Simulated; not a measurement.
The numbers below are computed, except where a source is named.
Mn I, configuration [Ar] 3d5 4s2. Level of theory: Dirac Kohn-Sham, HCTH/407, spin-unpolarised, spherical densities, finite nucleus; open shells fill j = l - 1/2 first; Fermi nuclear charge, rms radius 3.7057 fm (a radial shooting solver on a logarithmic mesh with Libxc functionals).

Normalised radial functions P(r) = r R(r) (large component), r in bohr:

| r | 2p3/2 | 4p1/2 |
|---|---|---|
| 0.006293 | 0.0176 | 0.0013 |
| 0.009615 | 0.0394 | 0.0028 |
| 0.01481 | 0.0873 | 0.0059 |
| 0.02263 | 0.1846 | 0.0122 |
| 0.03486 | 0.3765 | 0.0244 |
| 0.05327 | 0.7042 | 0.0445 |
| 0.0814 | 1.1831 | 0.0721 |
| 0.1254 | 1.7100 | 0.0961 |
| 0.1916 | 1.9536 | 0.0856 |
| 0.2951 | 1.5998 | 0.0070 |
| 0.451 | 0.8198 | -0.1145 |
| 0.6946 | 0.2096 | -0.1659 |
| 1.061 | 0.0208 | -0.0406 |
| 1.635 | 0.0005 | 0.2072 |
| 2.498 | 0.0000 | 0.4173 |
| 3.848 | 0.0000 | 0.4669 |
| 5.88 | 0.0000 | 0.3655 |
| 9.058 | 0.0000 | 0.1385 |
| 13.84 | 0.0000 | 0.0255 |

2p3/2: eigenvalue -628.93 eV, 0 radial nodes, <r> = 0.248 bohr, 90 % of the charge inside 0.406 bohr. 4p1/2 (empty): eigenvalue -1.522 eV, 2 radial nodes at r = 0.303, 1.15 bohr, <r> = 4.60 bohr, 90 % of the charge inside 7.20 bohr.

The run behind this took 0.12 s of wall time on one thread (processor not recorded).
